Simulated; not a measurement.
Reaction (hydrogenolysis of the Si–O bond): `CO[Si](N)(O)F` + H₂ → `CO[SiH](N)F` + H₂O

Isolated molecules relaxed with PBE0-D4/def2-TZVP; ΔE leaves out vibrations. CCSD(T)/CBS is the MP2 limit (def2-TZVPP, def2-QZVPP) plus CCSD(T) − MP2 in def2-TZVPP, frozen cores. This one scheme is used for every species. Functionals use def2-TZVPP. B3LYP here is the variant with VWN-RPA as its local correlation; programs differ in this. HSE06 is defined as in plane-wave codes. One conformer a species, not always the lowest.

```json
{"level": "LDA (SPW92)", "ΔE (kJ/mol)": "97.9"}
{"level": "r2SCAN", "ΔE (kJ/mol)": "104.3"}
{"level": "B3LYP", "ΔE (kJ/mol)": "92.5"}
{"level": "r2SCANh", "ΔE (kJ/mol)": "103.8"}
{"level": "HSE06", "ΔE (kJ/mol)": "90.5"}
{"level": "CAM-B3LYP", "ΔE (kJ/mol)": "96.9"}
{"level": "HF/def2-TZVPP", "ΔE (kJ/mol)": "95.3"}
{"level": "MP2/def2-QZVPP", "ΔE (kJ/mol)": "101.9"}
```

What does CCSD(T)/CBS give? (Best estimate.)

The program gave: +97.7 kJ/mol. The listed levels differ from it by 0.2, 6.6, -5.2, 6.1, -7.2, -0.8, -2.4, 4.2 kJ/mol.

Largest T1 diagnostic among the species: 0.011.

From BLYP to BHLYP (50 % exact exchange), in def2-TZVPP and without D4, ΔE moves by +7.2 kJ/mol. Leaving LDA and LC-ωPBE aside and taking each functional with its dispersion term where it has one, the values, not all of them listed here, spread over 12.8 kJ/mol, from PBE-D4 to r2SCAN-D4. LDA lies +9.8 kJ/mol from PBE without D4. In def2-TZVPP, CCSD(T) changes the Hartree–Fock value by +4.1 kJ/mol (the triples alone add +1.9 kJ/mol) and MP2 changes it by +7.5 kJ/mol.

CCSD(T)/CBS has its own doubt, a few kJ/mol and more with outer-core shells, so smaller differences from it don't rank the levels.

Wall-clock times of runs on species here (2 to 12 atoms): CCSD(T)/def2-QZVPP single point (2 runs), 0.15 to 1.4 s each on 2 threads; r2SCAN-D4/def2-TZVPP single point (4 runs), 0.2 to 4.8 s each on 2 to 4 threads; PBE0-D4/def2-TZVP relaxation (4 runs), 0.15 to 51 s each on 2 to 4 threads; PBE0-D4/def2-TZVP vibrational analysis (4 runs), 0.15 s to 3.7 min each on 2 to 4 threads. The processor was Intel Xeon Platinum 8259CL (where recorded). Some hosts were shared, so the times are rough. The program was a development build.
